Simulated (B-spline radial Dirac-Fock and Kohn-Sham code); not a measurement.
# Kohn-Sham estimates against Dirac-Fock for the levels of Bk³⁸⁺

System: Bk³⁸⁺ in the configuration [Kr] 4d10 4f13.

The density-functional columns are spherical, spin-unpolarised Dirac-Kohn-Sham results without Breit or QED terms: −ε is minus the orbital energy of the initial state and ΔSCF the difference of two total energies. The reference in the last column comes from Dirac-Fock ΔSCF + Breit + QED. All numbers are from a radial finite-basis atomic code, in eV; a selection of levels is shown. The Kohn-Sham columns are given as differences from the reference. For the 1s level of heavy atoms much of the gap between ΔSCF and the reference is the Breit and QED part, -887.4 eV here; for other levels the error of the functional can be larger.

```tsv
level	LDA −ε − DF	LDA ΔSCF − DF	Dirac-Fock
1s	+27.5	+891.5	132920.7
2s	-202.7	-18.7	26611.3
2p1/2	-118.6	+118.8	25720.7
2p3/2	-173.6	+8.4	20779.1
3s	-136.9	-68.8	7860.8
3p1/2	-109.7	-36.7	7458.0
3p3/2	-112.9	-49.3	6288.1
3d3/2	-88.4	-14.4	5666.6
3d5/2	-92.1	-21.2	5438.9
4s	-79.2	-42.3	2995.9
4p1/2	-68.0	-30.8	2810.6
4p3/2	-67.2	-33.1	2482.9
4d3/2	-52.2	-17.5	2190.7
4d5/2	-52.3	-18.5	2130.2
4f	-35.6	+0.2	1741.8
```

Values without a named source are computed, but for edge energies of neutral atoms, which are taken from tables.
